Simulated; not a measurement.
Species: Fe18+. Configuration: [He] 2s2 2p4. Calculated with a radial shooting solver on a logarithmic mesh with Libxc functionals: non-relativistic Kohn-Sham, OLYP, spin-polarised, spherical densities, point nucleus; open shells are filled with parallel spins first.

Radial electron density D(r) = 4 pi r^2 rho(r):

r (bohr)  D(r) (e/bohr)  spin D(r)
0.001936         0.5065  -0.000184
0.002131         0.6076  -0.000219
0.002346         0.7280  -0.000259
0.002582         0.8713  -0.000305
0.002865          1.057  -0.000362
0.003154          1.262  -0.000422
0.003472          1.504  -0.000487
0.003821          1.789  -0.000557
0.004207          2.125  -0.000629
0.00463           2.519  -0.000698
0.005097          2.979  -0.000756
0.00561           3.514  -0.000791
0.006225          4.190  -0.000779
0.006853          4.914  -0.000692
0.007543          5.745  -0.000488
0.008303          6.691  -0.000101
0.00914           7.762   0.000559
0.01006           8.966    0.00162
0.01107           10.31    0.00328
0.01219           11.79    0.00579
0.01353           13.54    0.00990
0.01489           15.29     0.0155
0.01639           17.14     0.0236
0.01804           19.06     0.0352
0.01986           21.02     0.0515
0.02186           22.97     0.0743
0.02406           24.85      0.106
0.02649           26.58      0.149
0.02939           28.20      0.213
0.03235           29.38      0.294
0.03561           30.17      0.402
0.0392            30.52      0.543
0.04315           30.38      0.727
0.0475            29.74      0.962
0.05228           28.64       1.26
0.05755           27.16       1.63
0.06386           25.27       2.12
0.07029           23.45       2.66
0.07737           21.76       3.29
0.08517           20.40       4.01
0.09375           19.54       4.80
0.1032            19.30       5.63
0.1136            19.71       6.46
0.125             20.69       7.24
0.1387            22.17       7.96
0.1527            23.62       8.44
0.1681            24.82       8.68
0.1851            25.42       8.63
0.2037            25.18       8.27
0.2242            23.95       7.61
0.2468            21.76       6.70
0.2717            18.78       5.62
0.3015            15.02       4.37
0.3318            11.46       3.26
0.3653            8.181       2.28
0.4021            5.428       1.48
0.4426            3.330      0.892
0.4872            1.878      0.495
0.5363           0.9650      0.251
0.5903           0.4480      0.115
0.655            0.1719     0.0438
0.721           0.06259     0.0158
0.7936          0.01995    0.00501
0.8736         0.005478    0.00137

D(r) has 2 maxima, at r = 0.0402, 0.190 bohr, and minima at 0.102 bohr, inside which lie 2.22 electrons.

Run time: the run behind this took 0.09 s of wall time on one thread (processor not recorded).
